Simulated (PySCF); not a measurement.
C$_{7}$H$_{7}$O (SMILES COc1c[c]ccc1), doublet, at a GFN2-xTB geometry.

Here is a job for PySCF.
```python
from pyscf import gto, scf, mp

mol = gto.Mole()
mol.atom = '''
    C    -2.716194   -0.239227   -0.196280
    O    -1.715397    0.658536    0.218408
    C    -0.413272    0.280020    0.103941
    C     0.535554    1.223742    0.536245
    C     1.847612    0.893096    0.442369
    C     2.334543   -0.288597   -0.040288
    C     1.389812   -1.215968   -0.465534
    C     0.034520   -0.937684   -0.395314
    H    -3.661730    0.269258   -0.014366
    H    -2.687955   -1.168087    0.382767
    H    -2.630334   -0.472271   -1.262672
    H     0.186878    2.167977    0.923328
    H     3.389392   -0.505245   -0.094964
    H     1.718565   -2.168356   -0.856762
    H    -0.667093   -1.683854   -0.735421
'''
mol.basis = 'sto-3g'
mol.charge = 0
mol.spin = 1
mol.verbose = 4
mol.build()

mf = scf.UHF(mol)
mf.kernel()

pt = mp.MP2(mf)
pt.kernel()
print('E(MP2) = %.10f' % pt.e_tot)
```

Problem. What does this run give for the SCF-reference Mulliken (on the basis functions themselves) charges in atom order, SCF-reference <S^2>, number of basis functions, MP2 correlation energy, SCF-reference dipole moment, SCF-reference HOMO energy?

Solution. 
```json
{
 "SCF-reference Mulliken (on the basis functions themselves) charges in atom order": "C1 -0.05, O2 -0.25, C3 0.15, C4 -0.11, C5 0.04, C6 -0.10, C7 -0.04, C8 -0.11, H9 0.08, H10 0.07, H11 0.07, H12 0.08, H13 0.07, H14 0.07, H15 0.06",
 "SCF-reference <S^2>": "0.841",
 "number_of_basis_functions": "47",
 "MP2 correlation energy": "-0.4113 Eh",
 "SCF-reference dipole moment": "1.47 D",
 "SCF-reference HOMO energy": "-6.58 eV"
}
```

These values belong to a higher UHF state, not to the ground state: the SCF passed through -339.6557 Eh at cycle 7 and then converged upwards to -339.6522 Eh, so a lower UHF solution exists.
